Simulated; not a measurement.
Ca I, 20 electrons, occupied as [Ar] 4s2. Calculated with a radial shooting solver on a logarithmic mesh with Libxc functionals: scalar-relativistic Kohn-Sham, BP86, spin-polarised, spherical densities, finite nucleus; Fermi nuclear charge, rms radius 3.4776 fm.

Normalised radial functions P(r) = r R(r), r in bohr:

```
   r/bohr * 2p, o 3d (the largest magnitude, 1.68, reaches the edge; | marks zero, & curves that meet)
 0.005671 &
 0.008528 o*
  0.01282 o*
  0.01929 o  *
    0.029 o    *
  0.04361 o         *
  0.06559 o                  *
  0.09863 |o                             *
   0.1483 |o                                            *
    0.223 |  o                                                   *
   0.3354 |      o                                           *
   0.5044 |           o                   *
   0.7585 |           *    o
    1.141 | *                 o
    1.715 *                  o
     2.58 *              o
    3.879 *         o
    5.833 *    o
    8.772 * o
    13.19 &
```

2p: eigenvalue -334.98 eV, 0 radial nodes, <r> = 0.328 bohr, 90 % of the charge inside 0.541 bohr. 3d (empty): eigenvalue -2.062 eV, 0 radial nodes, <r> = 2.36 bohr, 90 % of the charge inside 4.39 bohr.

Cost: the calculation behind this took 0.23 s of wall time on one thread (processor not recorded).
